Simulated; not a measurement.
The numbers below are computed, except where a source is named.
Am4+, 91 electrons, occupied as [Rn] 5f4 6d1 (not the ground configuration). Code: a radial shooting solver on a logarithmic mesh with Libxc functionals. Model: scalar-relativistic Kohn-Sham, OLYP, spin-polarised, spherical densities, point nucleus; open shells are filled with parallel spins first (spin-orbit coupling, left out, can overturn this in heavy ions).

Unscreened Slater integrals over Kohn-Sham orbitals (eV). They are taken over the spin-up orbitals.

integral    value
F0(6d,6d)  11.388
F2(6d,6d)  6.1915
F4(6d,6d)  4.2079
F0(6d,5f)  13.736
F2(6d,5f)  4.9125
F4(6d,5f)  2.6831
G1(6d,5f)  2.4878
G3(6d,5f)  2.0269
G5(6d,5f)  1.5791
F0(6d,6p)  12.829
F2(6d,6p)  6.4428
G1(6d,6p)  7.1853
G3(6d,6p)  4.5761
F0(6d,6s)  13.414
G2(6d,6s)  3.7619
F0(5f,5f)  21.581
F2(5f,5f)  10.911
F4(5f,5f)  7.1751
F6(5f,5f)  5.2846
F0(5f,6p)  17.297
F2(5f,6p)  7.7862
G2(5f,6p)  4.9333
G4(5f,6p)  3.7200
F0(5f,6s)  19.558
G3(5f,6s)  6.1395
F0(6p,6p)  15.348
F2(6p,6p)  8.4594
F0(6p,6s)  16.590
G1(6p,6s)  10.423
F0(6s,6s)  18.381

Derived for the open shells (J is the average intra-shell exchange parameter used in DFT+U). 5f: F4/F2 = 0.658, F6/F2 = 0.484, J = (286 F2 + 195 F4 + 250 F6)/6435 = 0.9076 eV. 6d: Racah B = F2/49 - 5 F4/441 = 0.07865 eV, C = 35 F4/441 = 0.3340 eV, C/B = 4.25, F4/F2 = 0.680, J = (F2 + F4)/14 = 0.7428 eV.

The run behind this took 0.51 s on one thread (processor not recorded).
